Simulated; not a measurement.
Organic functional molecules: PBE0-D4/def2-TZVP single points on relaxed structures, gas phase. Binding counts from free atoms in the multiplicity of their measured ground term, without zero-point energy. A dash marks a value that wasn't run or was left out as unsound. The structures are stationary points that may keep the symmetry of their start. Remarks come from the PBE and PBE0 runs and from stability tests at other levels; not every state was tested. HOMO above LUMO (over both spins in singlets and doublets, within one spin in higher multiplets; at PBE or PBE0), or a gap under 0.15 eV within one spin, warns that the state may not be the lowest or that an electron is smeared out.

| species | atoms | state | geometry | HOMO (eV) | LUMO (eV) | gap (eV) | vertical IE (eV) | vertical triplet (eV) | binding per atom (eV) | point group (within 0.1 Å) | remarks |
| --- | --- | --- | --- | --- | --- | --- | --- | --- | --- | --- | --- |
| BTBT (C14H8S2) | 24 | singlet | PBE-D4/def2-SVP | -6.00 | -1.53 | 4.47 | – | – | 5.47 | C2h | – |
| c1ccc2c(c1)oc1c3ccccc3oc21 | 24 | singlet | PBE0-D4/def2-SVP | -5.98 | -1.32 | 4.66 | – | – | 5.56 | C2h | – |
| TCNQ (C12H4N4) | 20 | singlet | PBE-D4/def2-SVP | -7.76 | -5.15 | 2.61 | – | – | 5.70 | D2h | spin-contaminated (⟨S²⟩ up to 0.83) (+1 doublet) |
| tetraphenylethylene (C26H20) | 46 | singlet | PBE-D4/def2-SVP | -5.71 | -1.62 | 4.09 | 6.89 | 2.42 | 5.35 | D2 | – |
| TTF (C6H4S4) | 14 | singlet | PBE0-D4/def2-SVP | -4.77 | -0.95 | 3.82 | 6.36 | 2.29 | 4.59 | D2h | – |
| PTCDA (C24H8O6) | 38 | singlet | PBE-D4/def2-SVP | -6.90 | -4.21 | 2.69 | 8.09 | 1.36 | 6.02 | D2h | – |
| HAT-CN (C18N12) | 30 | singlet | r2SCAN-D4/def2-SVP | -9.26 | -4.79 | 4.46 | 10.43 | 2.94 | 6.11 | D3h | gap within one spin near zero at PBE or PBE0 (+1 doublet), HOMO above LUMO (+1 doublet), gap within one spin near zero at PBE or PBE0 (triplet) |

The gap (eV) runs from 2.61 (TCNQ) to 4.66 (c1ccc2c(c1)oc1c3ccccc3oc21). The vertical IE (eV) runs from 6.36 (TTF) to 10.43 (HAT-CN). The vertical triplet (eV) runs from 1.36 (PTCDA) to 2.94 (HAT-CN).

Run times: 29 of the runs behind this (inputs of 14 to 46 atoms) took 3.2 to 58 s of wall time each (median 15 s), on 2 to 4 threads of various AMD EPYC and Arm Neoverse processors, plus one NVIDIA H100 GPU for 17 of the runs. Of these: r2SCAN-D4/def2-SVP relaxation (30 atoms), 6.5 s on one NVIDIA H100 GPU, with 4 threads; PBE0-D4/def2-SVP relaxation (2 runs, 14 to 24 atoms), 15 to 49 s each on 4 threads. The times give a sense of scale, and aren't a controlled comparison. The hosts and some GPUs were shared, so the times are rough. The program was a development build.
